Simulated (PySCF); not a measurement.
Cartesian coordinates (Å):
```xyz
6

B      1.0835     0.0042     0.0053
Si    -0.8034    -0.0032    -0.0038
F     -1.7710     1.2206     0.2565
F     -1.7589    -1.2344    -0.2736
H      1.6300    -1.0300    -0.2160
H      1.6197     1.0427     0.2316
```
Charge 0, spin multiplicity 2.

Question: Predict the highest occupied spin orbital, total energy and dipole moment from PBE-D3(BJ)/def2-TZVP // r2SCAN-D4/def2-TZVP run with PySCF 2.14.0.

Answer: 
* **highest occupied spin orbital**: -5.47 eV
* **total energy**: -14014.34 eV
* **dipole moment**: 0.44 D
